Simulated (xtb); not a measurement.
xtb input (GFN2-xTB):

```bash
xtb mol.xyz --gfn 2 --sp --chrg -1 --uhf 1
```
mol.xyz:
```
2

Rb    -0.00000000    -0.00000000    -0.46082120
F      0.00000000     0.00000000     1.89448715
```

End of the output:

```
         :::::::::::::::::::::::::::::::::::::::::::::::::::::
         ::                     SUMMARY                     ::
         :::::::::::::::::::::::::::::::::::::::::::::::::::::
         :: total energy              -5.094268506458 Eh    ::
         :: gradient norm              0.014427209328 Eh/a0 ::
         :: HOMO-LUMO gap              2.362917947049 eV    ::
         ::.................................................::
         :: SCC energy                -5.095356866457 Eh    ::
         :: -> isotropic ES            0.236154099459 Eh    ::
         :: -> anisotropic ES         -0.005246553074 Eh    ::
         :: -> anisotropic XC          0.000830720047 Eh    ::
         :: -> dispersion             -0.000411222402 Eh    ::
         :: repulsion energy           0.001088359998 Eh    ::
         :: add. restraining           0.000000000000 Eh    ::
         :: total charge              -1.000000000000 e     ::
         :::::::::::::::::::::::::::::::::::::::::::::::::::::

           -------------------------------------------------
          |                Property Printout                |
           -------------------------------------------------

    * Orbital Energies and Occupations

         #    Occupation            Energy/Eh            Energy/eV
      -------------------------------------------------------------
         1        2.0000           -0.3628266              -9.8730
         2        2.0000           -0.0904275              -2.4607
         3        2.0000           -0.0904275              -2.4607
         4        2.0000           -0.0886512              -2.4123
         5        1.0000            0.0690988               1.8803 (HOMO)
         6                          0.1559344               4.2432 (LUMO)
         7                          0.1559344               4.2432
         8                          0.3880443              10.5592
      -------------------------------------------------------------
                  HL-Gap            0.0868356 Eh            2.3629 eV
             Fermi-level            0.0513702 Eh            1.3979 eV

     #   Z          covCN         q      C6AA      α(0)
     1  37 Rb       0.587    -0.163   782.473   109.595
     2   9 F        0.587    -0.837    20.542     5.345

 Mol. C6AA /au·bohr⁶  :        973.925957
 Mol. C8AA /au·bohr⁸  :     226349.012889
 Mol. α(0) /au        :        114.939732

Wiberg/Mayer (AO) data.
largest (>0.10) Wiberg bond orders for each atom

 ---------------------------------------------------------------------------
Note: The following floating-point exceptions are signalling: IEEE_UNDERFLOW_FLAG IEEE_DENORMAL
normal termination of xtb
     #   Z sym  total        # sym  WBO       # sym  WBO       # sym  WBO
 ---------------------------------------------------------------------------
     1  37 Rb   0.311 --     2 F    0.311
     2   9 F    0.311 --     1 Rb   0.311
 ---------------------------------------------------------------------------

Topologies differ in total number of bonds
Writing topology from bond orders to xtbtopo.mol

molecular dipole:
                 x           y           z       tot (Debye)
 q only:        0.000       0.000      -2.856
   full:       -0.000      -0.000      -1.379       3.505
molecular quadrupole (traceless):
                xx          xy          yy          xz          yz          zz
 q only:        5.428       0.000       5.428       0.000       0.000     -10.857
  q+dip:        6.740       0.000       6.740       0.000      -0.000     -13.480
   full:        8.525      -0.000       8.525       0.000      -0.000     -17.050

           -------------------------------------------------
          | TOTAL ENERGY               -5.094268506458 Eh   |
          | GRADIENT NORM               0.014427209328 Eh/α |
          | HOMO-LUMO GAP               2.362917947049 eV   |
           -------------------------------------------------

------------------------------------------------------------------------
------------------------------------------------------------------------
 total:
 SCF:
```
